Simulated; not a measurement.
`CNBC=S` + CH₃NH₂ → `CNBCN` + `C=S`  (formal exchange of groups at a B–C bond)

Computed with an electronic-structure code on PBE0-D4/def2-TZVP structures; ΔE is electronic, products minus reactants. CBS: MP2 limit from def2 TZ/QZ plus the TZ coupled-cluster correction, frozen cores. This one scheme is used for every species. DFT in def2-TZVPP. B3LYP here is the variant with VWN-RPA as its local correlation; programs differ in this. Each species was taken in one conformer, which may not be the lowest.

```json
{"level": "r2SCAN-D4", "ΔE (kJ/mol)": "27.9", "difference from CCSD(T)/CBS": "3.7"}
{"level": "PBE0-D4", "ΔE (kJ/mol)": "26.4", "difference from CCSD(T)/CBS": "2.2"}
{"level": "B3LYP-D4", "ΔE (kJ/mol)": "28.0", "difference from CCSD(T)/CBS": "3.8"}
{"level": "ωB97X-V", "ΔE (kJ/mol)": "22.8", "difference from CCSD(T)/CBS": "-1.4"}
{"level": "ωB97M-V", "ΔE (kJ/mol)": "22.3", "difference from CCSD(T)/CBS": "-1.9"}
{"level": "B2PLYP", "ΔE (kJ/mol)": "24.8", "difference from CCSD(T)/CBS": "0.6"}
{"level": "PBE", "ΔE (kJ/mol)": "25.9", "difference from CCSD(T)/CBS": "1.7"}
{"level": "r2SCAN", "ΔE (kJ/mol)": "27.5", "difference from CCSD(T)/CBS": "3.3"}
{"level": "B3LYP", "ΔE (kJ/mol)": "24.2", "difference from CCSD(T)/CBS": "0.0"}
{"level": "SCS-MP2/def2-TZVPP", "ΔE (kJ/mol)": "24.4", "difference from CCSD(T)/CBS": "0.2"}
{"level": "CCSD/def2-TZVPP", "ΔE (kJ/mol)": "21.3", "difference from CCSD(T)/CBS": "-2.9"}
{"level": "CCSD(T)/def2-TZVPP", "ΔE (kJ/mol)": "22.8", "difference from CCSD(T)/CBS": "-1.4"}
{"level": "SCS-MP2/def2-QZVPP", "ΔE (kJ/mol)": "25.1", "difference from CCSD(T)/CBS": "0.9"}
{"level": "HF/CBS(def2)", "ΔE (kJ/mol)": "21.2", "difference from CCSD(T)/CBS": "-3.0"}
{"level": "MP2/CBS(def2)", "ΔE (kJ/mol)": "27.1", "difference from CCSD(T)/CBS": "2.9"}
{"level": "CCSD/CBS(def2)", "ΔE (kJ/mol)": "22.7", "difference from CCSD(T)/CBS": "-1.5"}
{"level": "CCSD(T)/CBS", "ΔE (kJ/mol)": "24.2", "difference from CCSD(T)/CBS": "0"}
```

Largest T1 diagnostic among the species: 0.016.

The D4 term adds +3.8 kJ/mol with B3LYP and +2.0 kJ/mol with PBE0; it sums over pairs of atoms, weighted by their polarisabilities, and B3LYP, whose exchange is more repulsive, gets the larger term.

CCSD(T)/CBS has its own doubt, a few kJ/mol and more with outer-core shells, so smaller differences from it don't rank the levels.

Wall-clock times of runs on species here (4 to 14 atoms): PBE0-D4/def2-TZVPP single point (4 runs), 0.6 to 2.7 s each on 2 to 4 threads; B97M-V/def2-TZVPP single point (2 runs), 2.3 to 3.6 s each on 2 threads; wB97X-V/def2-TZVPP single point (4 runs), 1.9 to 7.5 s each on 2 to 4 threads; PBE0-D4/def2-TZVP relaxation (4 runs), 3.9 s to 2.7 min each on 2 to 4 threads; CCSD(T)/def2-QZVPP single point, 19 s on 2 threads; CCSD(T)/def2-TZVPP single point (4 runs), 1.8 s to 3.3 min each on 2 to 4 threads. They ran on Arm Neoverse V1 or Arm Neoverse V2 (where recorded). Some hosts were shared, and the program was a development build.
